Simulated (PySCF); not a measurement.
## A search over the determinants of RaO

Unrestricted PBE0; basis Ra cc-pVTZ-X2C, O cc-pVTZ-DK; spin-free X2C with a Gaussian nucleus; PySCF 2.14. Outer shells of the fragments: Ra 7s2; O 2s2 2p4.

Followed along the bond (rough minima from three points):

| 2Ms+1 | unpaired | ⟨S²⟩ at the start | R at minimum (Å) | Te (eV) |
| --- | --- | --- | --- | --- |
| 1 | none | 0.00 | 2.05 | 0.00 |
| 3 | σ ↑↑ | 2.00 | 2.22 | 1.11 |
| 3 | σ ↑, π ↑ | 2.00 | 2.38 | 1.17 |
| 1 | σ ↓, π ↑ | 1.01 | 2.38 | 1.17 |
| 3 | π ↑↑ | 2.00 | 2.39 | 2.72 |

Solutions found at the starting distance of 2.470 Å, counted from the lowest of them; the search is not exhaustive and high or unbound solutions are not listed, so other states can lie among these:

```csv
2Ms+1,unpaired,term,E (eV),⟨S²⟩,⟨Lz²⟩,μ (D)
1,none,¹Σ⁺,0.00,0.00,0.09,-10.34
3,"σ ↑, π ↑",³Π,0.02,2.00,1.10,-4.79
1,"σ ↓, π ↑",mixed,0.02,1.01,1.10,-4.81
3,σ ↑↑,³Σ⁺,0.18,2.00,0.09,-4.87
3,π ↑↑,mixed,1.56,2.00,2.10,-1.72
3,"π ↑, δ ↑",mixed,1.57,2.00,5.08,-6.61
```

A term symbol is given only where ⟨S²⟩ and ⟨Lz²⟩ are close to those of a pure state; real π, δ and φ orbitals otherwise mix terms. A positive dipole means Ra(−)O(+).

**Question.** Compare the gap between the two lowest followed solutions at the starting distance with the gap between their minima.

**Answer.** At PBE0 the second solution (triplet, unpaired electrons σ ↑↑) lies +0.18 eV from the first (singlet, closed shell) at 2.470 Å and +1.11 eV at the minima; the two curves relax by different amounts, since their minima lie near 2.22 and 2.05 Å.

Spin–orbit coupling is left out, which matters for elements this heavy, above all for dissociation energies. Counting both spins, an empty level lies below a filled one in some of these solutions, because spin and occupation are held.

Run time: the PySCF run behind this (2 atoms in its input) took 2.5 min (wall time) on 2 threads of Intel Xeon 6975P-C (Granite Rapids). The host was shared with other jobs, which can slow a run.
